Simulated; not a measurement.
`BB[SiH2]C` + H₂O → `BB[SiH2]O` + CH₄  (formal hydrolysis of the Si–C bond)

Program: an electronic-structure code. Geometries: PBE0-D4/def2-TZVP. ΔE: electronic, gas phase. CCSD(T)/CBS adds triple-zeta CCSD(T) − MP2 to the extrapolated MP2 energy (def2 sets, frozen cores). This one scheme is used for every species. Each species was taken in one conformer, which may not be the lowest. Close contacts that the SMILES don't draw, and that count in the energies: H···B 1.34 Å in `BB[SiH2]O`.

| species | MP2/def2-TZVPP energy (Eh) |
| --- | --- |
| `BB[SiH2]C` | -381.32044 |
| H₂O | -76.32349 |
| `BB[SiH2]O` | -417.27815 |
| CH₄ | -40.41206 |

Q: Work out ΔE.

A: ΔE = (-417.27815) + (-40.41206) − (-381.32044) − (-76.32349) = -0.04628 Eh = -29.0 kcal/mol. CCSD(T)/CBS gives -25.9 kcal/mol.

Largest T1 diagnostic among the species: 0.013.

From r2SCAN to r2SCAN0 (25 % exact exchange), in def2-TZVPP and without D4, ΔE moves by +0.9 kcal/mol. In def2-TZVPP, CCSD(T) changes the Hartree–Fock value by −14.1 kcal/mol (the triples alone add −2.6 kcal/mol) and MP2 changes it by −17.9 kcal/mol. Leaving LDA and LC-ωPBE aside and taking each functional with its dispersion term where it has one, the values, not all of them listed here, spread over 7.5 kcal/mol, from r2SCAN-D4 to BHLYP-D4. LDA lies −6.7 kcal/mol from PBE without D4.

Wall times of runs on species here (3 to 12 atoms): PBE0-D4/def2-TZVPP single point (4 runs), 0.2 to 4.3 s each; PBE0-D4/def2-TZVP vibrational analysis (4 runs), 0.8 s to 3.5 min each. They ran on 2 threads of Arm Neoverse V1 or Arm Neoverse V2 (where recorded). Some hosts were shared, so the times are rough. The program was a development build.
